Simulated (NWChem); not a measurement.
System: BH$_{5}$O; SMILES of its parts B.O

The following NWChem deck was run.

```
start job
memory heap 200 mb stack 900 mb global 1100 mb
geometry units angstroms noautoz
  B     -0.014980     0.941345     0.000000
  H     -0.600393     1.226218    -1.028256
  H      1.181736     1.196459     0.000000
  H     -0.600393     1.226218     1.028256
  O     -0.072393    -0.731149     0.000000
  H      0.410377    -1.051118    -0.773939
  H      0.410377    -1.051118     0.773939
end
basis spherical
  * library 6-31g*
end
dft
  xc xwpbe 1.00 cpbe96 1.0 hfexch 1.00
  cam 0.1 cam_alpha 0.0 cam_beta 1.0
  iterations 150
  vectors input atomic output neutral.movecs
end
task dft energy
charge 1
dft
  odft
  mult 2
  vectors input atomic output cation.movecs
end
task dft energy
```

All runs use the structure optimised with PBE0/def2-SVP.

Ions are spin-unrestricted doublets at the neutral geometry; other ion states weren't tried. Functional: LC-ωPBE (HJS hole) with 6-31G*; the question gives the range parameter ω in 1/bohr.

Question: What results follow from this input? (LC-wPBE (HJS exchange hole, range parameter 0.1 per bohr)/6-31G* (spherical d), vertical spin-unrestricted ions.) Quantities: vertical ionisation energy, ΔSCF (eV); −ε(HOMO) (eV).

Answer: 
| Item | Result |
|---|---|
| vertical ionisation energy, ΔSCF (eV) | 10.46 |
| −ε(HOMO) (eV) | 7.82 |
